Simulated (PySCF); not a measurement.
# Working out the ionisation energy of Pu

Pu [Rn] 5f6 7s2 (7F) → Pu⁺ [Rn] 5f6 7s1 (8F). All numbers are calculated (PySCF 2.14, the spin-free X2C one-electron Hamiltonian (Gaussian nucleus), in cc-pVTZ-X2C (11s10p8d6f3g1h, 161 functions)). Frozen: [Kr] 4d10 4f14. Energies in hartree (1 hartree = 27.21139 eV):

```
             part     Pu (lower)    Pu⁺ (upper)
              UHF  -29566.114198  -29565.940245
MP2 opposite-spin      -0.839132      -0.803568
    MP2 same-spin      -0.542857      -0.535600
```

Question: What does Hartree-Fock give?

Answer: (-29565.940245) − (-29566.114198) = 0.173953 hartree = 4.734 eV.

Question: What do MP2 and SCS-MP2 (6/5 opposite-spin, 1/3 same-spin) give?

Answer: The opposite-spin parts differ by 0.968 eV and the same-spin parts by 0.197 eV. MP2: 4.734 + (0.968) + (0.197) = 5.899 eV. SCS-MP2: 4.734 + 1.2 × (0.968) + (0.197)/3 = 5.961 eV.

A first-order spin-orbit estimate adds 0.021 eV to MP2 (valence and next inner shell), giving 5.920 eV against 6.026 eV (measured; NIST Atomic Spectra Database, ionization energies).

What remains against the reference includes basis incompleteness, the frozen core and correlation beyond second order.

Two of the runs behind this (PySCF) took 4.6 s of wall time each, on 2 threads of Arm Neoverse V2. The hosts were shared, so the times are rough. Work shared with other runs, such as the integrals, isn't counted.
